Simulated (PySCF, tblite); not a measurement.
Isomers of C8H14Si. Computed with GFN2-xTB (tblite): harmonic, unscaled wavenumbers at the GFN2-xTB geometry, gas phase. Against measured fundamentals such values can be off by several per cent, at times by over 20. Modes of hydrogen on silicon can be 10 to 20 % off. One conformer each.

Electronic energies: PBE0/pcSseg-1 single points on the GFN2-xTB geometries (PySCF, gas phase).

| SMILES | electronic energy, lowest = 0 (kJ/mol) |
| --- | --- |
| [SiH3]C[C@@H]1C[C@@H]2C=C[C@H]1C2 | 60.0 |
| C#CC/C([SiH3])=C/CCC | 237.5 |
| C=C[C@@H](CC)C1=C[SiH2]C1 | 138.7 |
| C=C/C=C(/C)C[SiH2]C=C | 126.5 |
| C#CC/C([SiH3])=C\CCC | 239.7 |
| CC1=C[C@@H]1[C@@]1(C)CC[SiH2]1 | 258.1 |
| C=CCC1=C[C@@H](C)[SiH2]C1 | 64.1 |
| CCC1=C[C@@H]2C[SiH2][C@H]1C2 | 0.0 |

Problem. How do GFN2-xTB zero-point energies change the relative energies?

Solution. 
```tsv
SMILES	ZPE (kJ/mol)	of it from modes above 1550 cm⁻¹	electronic (kJ/mol)	with ZPE, lowest = 0 (kJ/mol)	lowest mode (cm⁻¹)	rings
CCC1=C[C@@H]2C[SiH2][C@H]1C2	510.3	252.5	0.0	0.0	49	2
[SiH3]C[C@@H]1C[C@@H]2C=C[C@H]1C2	505.2	248.4	60.0	54.9	65	2
C=CCC1=C[C@@H](C)[SiH2]C1	499.5	263.5	64.1	53.3	31	1
C=C/C=C(/C)C[SiH2]C=C	490.4	274.9	126.5	106.6	26	0
C=C[C@@H](CC)C1=C[SiH2]C1	498.3	264.0	138.7	126.7	36	1
C#CC/C([SiH3])=C/CCC	487.7	262.8	237.5	214.9	29	0
C#CC/C([SiH3])=C\CCC	488.2	263.3	239.7	217.6	32	0
CC1=C[C@@H]1[C@@]1(C)CC[SiH2]1	497.2	254.5	258.1	245.0	17	2
```

The zero-point energies span 22.6 kJ/mol, from `C#CC/C([SiH3])=C/CCC` to `CCC1=C[C@@H]2C[SiH2][C@H]1C2`. The lowest isomer stays, but the order above it changes.

Problem. And how do the electronic energies of GFN2-xTB itself compare?

Solution. `CCC1=C[C@@H]2C[SiH2][C@H]1C2` 4.6; `[SiH3]C[C@@H]1C[C@@H]2C=C[C@H]1C2` 0.0; `C=CCC1=C[C@@H](C)[SiH2]C1` 109.5; `C=C/C=C(/C)C[SiH2]C=C` 211.4; `C=C[C@@H](CC)C1=C[SiH2]C1` 186.2; `C#CC/C([SiH3])=C/CCC` 211.4; `C#CC/C([SiH3])=C\CCC` 213.7; `CC1=C[C@@H]1[C@@]1(C)CC[SiH2]1` 251.3 kJ/mol, lowest = 0. Against the energies above, taken from the same isomer `CCC1=C[C@@H]2C[SiH2][C@H]1C2`, the largest difference is 80.3 kJ/mol.

Problem. What do entropy and thermal enthalpy add at 298.15 K and 1 bar (rigid rotor, harmonic oscillator, one conformer each)?

Solution. 
```csv
SMILES,point group,symmetry number,S (J/(mol K)),H − H(0) (kJ/mol),ZPE + H − H(0) − TS (kJ/mol)
CCC1=C[C@@H]2C[SiH2][C@H]1C2,C1,1,392.1,27.12,420.5
[SiH3]C[C@@H]1C[C@@H]2C=C[C@H]1C2,C1,1,387.7,26.24,415.9
C=CCC1=C[C@@H](C)[SiH2]C1,C1,1,438.6,31.66,400.4
C=C/C=C(/C)C[SiH2]C=C,C1,1,468.1,35.25,386.1
C=C[C@@H](CC)C1=C[SiH2]C1,C1,1,441.5,32.41,399.0
C#CC/C([SiH3])=C/CCC,C1,1,471.1,35.73,383.0
C#CC/C([SiH3])=C\CCC,C1,1,470.8,35.60,383.5
```

Not tabulated: `CC1=C[C@@H]1[C@@]1(C)CC[SiH2]1` (lowest mode only 17 cm⁻¹).

Wall-clock times with 23 atoms in the input: PBE0/pcSseg-1 NMR shielding in PySCF (8 runs), 37 s to 1.9 min each. They ran on one thread of Arm Neoverse N1 or Intel Xeon 6975P-C. Each time covers all that its run computed. The hosts were shared with other jobs.
